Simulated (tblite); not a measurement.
Parent: `[CH3:1][C:2]#[C:3][Si@H:4]1[CH2:5][Si@@H:6]([F:7])[CH2:8]1`, C5H9FSi2.

Structures optimised with GFN2-xTB, isolated species. One conformer each, not checked by frequencies here.

| coordinate of the parent | value |
| --- | --- |
| C1–C2 | 1.445 Å |
| C2≡C3 | 1.205 Å |
| C3–Si4 | 1.842 Å |
| Si4–C5 | 1.927 Å |
| C5–Si6 | 1.907 Å |
| Si6–F7 | 1.620 Å |
| Si6–C8 | 1.907 Å |
| Si4–C8 | 1.927 Å |
| C1–C2–C3 | 179.8° |
| C2–C3–Si4 | 178.8° |
| C3–Si4–C5 | 113.2° |
| C3–Si4–C8 | 113.1° |
| C5–Si4–C8 | 87.7° |
| Si4–C5–Si6 | 91.6° |
| C5–Si6–F7 | 110.8° |
| C5–Si6–C8 | 88.9° |
| F7–Si6–C8 | 110.8° |
| Si4–C8–Si6 | 91.6° |

Task: How does the shared frame change in `[CH3:1][C:2]#[C:3][Si@@H:4]1[CH2:5][Si@@H:6]([F:7])[C:8]1=[O:9]` with C3–Si4–C5–Si6 -122°, Si4–C5–Si6–F7 -98°, C5–Si6–C8–O9 167°, C3–Si4–C8–Si6 122°, C5H7FOSi2? Atoms pair as C1 = C1, C2 = C2, C3 = C3, Si4 = Si4, C5 = C5, Si6 = Si6, F7 = F7, C8 = C8 (parent first).

Result: 
| parent | relative | value in the relative | change |
| --- | --- | --- | --- |
| C1–C2 | C1–C2 | 1.444 Å | -0.001 |
| C2≡C3 | C2≡C3 | 1.207 Å | +0.002 |
| C3–Si4 | C3–Si4 | 1.838 Å | -0.004 |
| Si4–C5 | Si4–C5 | 1.929 Å | +0.002 |
| C5–Si6 | C5–Si6 | 1.907 Å | 0.000 |
| Si6–F7 | Si6–F7 | 1.620 Å | 0.000 |
| Si6–C8 | Si6–C8 | 1.955 Å | +0.048 |
| Si4–C8 | Si4–C8 | 1.970 Å | +0.043 |
| C1–C2–C3 | C1–C2–C3 | 179.5° | -0.3 |
| C2–C3–Si4 | C2–C3–Si4 | 177.8° | -1.0 |
| C3–Si4–C5 | C3–Si4–C5 | 114.3° | +1.1 |
| C3–Si4–C8 | C3–Si4–C8 | 113.9° | +0.8 |
| C5–Si4–C8 | C5–Si4–C8 | 84.0° | -3.7 |
| Si4–C5–Si6 | Si4–C5–Si6 | 96.3° | +4.7 |
| C5–Si6–F7 | C5–Si6–F7 | 108.5° | -2.3 |
| C5–Si6–C8 | C5–Si6–C8 | 85.0° | -3.9 |
| F7–Si6–C8 | F7–Si6–C8 | 107.9° | -2.9 |
| Si4–C8–Si6 | Si4–C8–Si6 | 93.4° | +1.8 |

Of the parent's bonds, Si6–C8 changes most (+0.048 Å). Bonds of the relative outside the shared frame: C8=O9 1.204 Å.

These are computed values.

Time and hardware: of two timed runs behind this (GFN2-xTB geometry optimisation; inputs of 16 to 17 atoms), the shorter took 0.57 s of wall time and the longer 1.7 s, on one thread of Arm Neoverse N1 or Arm Neoverse V1. The hosts were shared with other jobs.
